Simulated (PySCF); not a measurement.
**A ladder of Hamiltonians for Ds⁹⁸⁺ (darmstadtium, charge +98)**

Occupied: 1s1/2, 2s1/2, 2p1/2, 2p3/2, 3s1/2. Hartree-Fock calculated with PySCF 2.14 in an even-tempered Gaussian basis (15 s from 22 bohr⁻², ratio 2.7; 14 p from 26 bohr⁻², ratio 2.7), Gaussian nucleus throughout. NR is non-relativistic, sf-X2C the spin-free one-electron X2C Hamiltonian, X2C adds the bare one-electron spin-orbit term, X2C-SNSO screens it by Boettger's factors, DC is four-component Dirac-Coulomb, and the Gaunt and Breit terms are added at first order (total energies over the DC spinors, levels after relaxing the spinors in that mean field). QED terms are absent. Levels marked empty are virtual spinors of this ion; the basis has s and p functions only, so 3d, which can lie below the n = 4 levels, is absent.

```tsv
Hamiltonian	E (hartree)
NR	-24398.4794
sf-X2C	-29269.4394
X2C	-29524.6367
X2C-SNSO	-29513.0697
DC	-29546.2448
DC+Gaunt	-29487.1754
DC+Breit	-29491.9025
```

```json
{"level (eV)": "1s1/2", "NR": "-156963.3", "sf-X2C": "-194403.6", "X2C": "-194192.4", "X2C-SNSO": "-194202.0", "DC": "-194624.0", "DC+Gaunt": "-193671.7", "DC+Breit": "-193728.8"}
{"level (eV)": "2s1/2", "NR": "-36502.0", "sf-X2C": "-47841.8", "X2C": "-47787.2", "X2C-SNSO": "-47789.6", "DC": "-47872.6", "DC+Gaunt": "-47746.7", "DC+Breit": "-47758.4"}
{"level (eV)": "2p1/2", "NR": "-35900.1", "sf-X2C": "-39124.3", "X2C": "-47078.7", "X2C-SNSO": "-46851.2", "DC": "-46953.4", "DC+Gaunt": "-46741.7", "DC+Breit": "-46756.7"}
{"level (eV)": "2p3/2", "NR": "-35900.1", "sf-X2C": "-39124.3", "X2C": "-36836.0", "X2C-SNSO": "-36873.1", "DC": "-36913.8", "DC+Gaunt": "-36804.3", "DC+Breit": "-36820.6"}
{"level (eV)": "3s1/2", "NR": "-15575.4", "sf-X2C": "-19167.2", "X2C": "-19156.9", "X2C-SNSO": "-19157.4", "DC": "-19177.7", "DC+Gaunt": "-19143.2", "DC+Breit": "-19147.7"}
{"level (eV)": "3p1/2 (empty)", "NR": "-15213.8", "sf-X2C": "-16544.5", "X2C": "-18711.1", "X2C-SNSO": "-18651.5", "DC": "-18679.0", "DC+Gaunt": "-18625.1", "DC+Breit": "-18630.7"}
{"level (eV)": "3p3/2 (empty)", "NR": "-15213.8", "sf-X2C": "-16544.5", "X2C": "-15890.8", "X2C-SNSO": "-15901.5", "DC": "-15910.9", "DC+Gaunt": "-15882.0", "DC+Breit": "-15887.9"}
{"level (eV)": "4s1/2 (empty)", "NR": "-8512.4", "sf-X2C": "-9957.4", "X2C": "-9953.6", "X2C-SNSO": "-9953.7", "DC": "-9961.2", "DC+Gaunt": "-9948.6", "DC+Breit": "-9950.5"}
```

Question: How large are the two-electron picture-change error of X2C and the Breit correction in the total energy?

Answer: X2C-1e lies 21.6081 hartree above Dirac-Coulomb; Gaunt adds 59.0694 and the full Breit term 54.3423 hartree.

```json
{"interval (eV)": "2p3/2 − 2p1/2", "X2C": "10240", "X2C-SNSO": "9978", "DC": "10040", "DC+Gaunt": "9937", "DC+Breit": "9936"}
{"interval (eV)": "3p3/2 − 3p1/2", "X2C": "2820", "X2C-SNSO": "2750", "DC": "2768", "DC+Gaunt": "2743", "DC+Breit": "2743"}
```

Weight of the small component: 1s1/2 0.197, 2s1/2 0.0492, 2p1/2 0.0494, 2p3/2 0.0384, 3s1/2 0.0193, 3p1/2 0.0192, 3p3/2 0.0161, 4s1/2 0.00953.

Koopmans' value for the highest occupied level at DC+Breit: 19147.7 eV, against an ionisation energy of 19100 ± 500 eV (theoretical estimate listed by NIST; NIST Atomic Spectra Database, ionization energies); the former lacks relaxation, correlation, QED and recoil.

The whole ladder took 83 s of wall time on 1 thread of AMD EPYC 7R43 64-Core Processor (shared host), launched as `OMP_NUM_THREADS=1 python relrun3.py TASK.json OUT` (a driver that calls PySCF for each Hamiltonian).
